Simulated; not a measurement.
An input meant for Ge₃O₇H₂ (charge 0, singlet).

```yaml
crystal:
  periodic: [false, false, false]
  atoms:
    - {symbol: Ge, position_ang: [1.401822, 0.908202, 0.966626]}
    - {symbol: Ge, position_ang: [1.057002, -1.263808, -0.810511]}
    - {symbol: Ge, position_ang: [-1.299788, -0.017333, 0.065013]}
    - {symbol: O, position_ang: [-3.018801, -0.023428, 0.267537]}
    - {symbol: O, position_ang: [-0.337986, 0.656379, 1.377220]}
    - {symbol: O, position_ang: [2.311979, 2.176084, 1.435992]}
    - {symbol: O, position_ang: [0.774503, 0.592830, -1.179830]}
    - {symbol: O, position_ang: [-0.649713, 0.886511, -1.389421]}
    - {symbol: O, position_ang: [2.020863, -0.764250, 0.570368]}
    - {symbol: O, position_ang: [-0.619601, -1.617776, -0.362488]}
    - {symbol: H, position_ang: [-3.311872, 0.632548, 0.918630]}
    - {symbol: H, position_ang: [1.671600, -2.165969, -1.859115]}
basis:
  gaussian: {orbitals: STO-3G}
magnetization: {spin_polarized: true, initial_magnetization: 1}
hamiltonian: {xc: {name: wB97X}, pseudopotentials: {relativity: scalar}}
scf: {lower_state_search: light}
output: {forces: true}
```

```sh
$ dft run in.yaml --threads 4 --pin off --events-out ev --progress --plain --max-ram 6963MiB
```

It prints (some lines left out):

```
Error: a molecule whose nuclei and cores have a total charge of 154 cannot have a net charge of 0 together with 1 unpaired electrons
```

In this input the number of unpaired electrons doesn't fit the electron count. The input was rejected before any iteration.

Timing: the run behind this (12 atoms in its input) lasted 0.05 s of wall time on 4 threads of Intel Xeon at 2.5 GHz. The host was shared, so the time is rough. The program was a development build.
